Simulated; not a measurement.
The numbers below are computed, except where a source is named.
Task: The bohrium ion Bh11+, configuration [Rn] 5f10. Code: a radial shooting solver on a logarithmic mesh with Libxc functionals. Model: Dirac Kohn-Sham, LB94 model potential, spin-unpolarised, spherical densities, finite nucleus; open shells fill j = l - 1/2 first; Fermi nuclear charge, rms radius 5.97 fm (estimated from 0.836 A^(1/3) + 0.57 fm). Some entries of the table are withheld. Estimate them.

orbital,occ.,eigenvalue (hartree),<r^2> (bohr^2)
1s1/2,2,-6245.633,(1)
2s1/2,2,-1248.204,0.002358
2p1/2,2,-1214.516,0.001546
2p3/2,4,-903.9799,0.002695
3s1/2,2,-335.7322,0.01546
3p1/2,2,-319.2826,0.01358
3p3/2,4,-245.0588,0.01954
3d3/2,4,(2),0.01438
3d5/2,6,(3),0.01591
4s1/2,2,-98.69187,0.06996
4p1/2,2,-90.76251,0.06818
4p3/2,4,-70.07848,0.09264
4d3/2,4,-57.52973,0.08871
4d5/2,6,-54.02732,0.09581
4f5/2,6,-37.55786,0.08345
4f7/2,8,-36.54294,0.08662
5s1/2,2,-29.78624,0.2732
5p1/2,2,-26.33244,0.2853
5p3/2,4,-20.49964,0.3858
5d3/2,4,-15.39450,0.4409
5d5/2,6,-14.53712,0.4765
6s1/2,2,-10.39340,(4)
6p1/2,2,-9.12878,1.221
5f5/2,6,-8.57126,0.6603
5f7/2,4,-8.39405,0.6858
6p3/2,4,-7.73957,1.632
6d3/2,0,-6.05009,2.136
6d5/2,0,-5.87054,2.273
7s1/2,0,-5.24182,3.623

Result: 
(1) 1s1/2 <r^2> (bohr^2): 0.0001648
(2) 3d3/2 eigenvalue (hartree): -218.8956
(3) 3d5/2 eigenvalue (hartree): -205.4979
(4) 6s1/2 <r^2> (bohr^2): 1.090

The run behind this needed 0.15 s on one thread (processor not recorded).
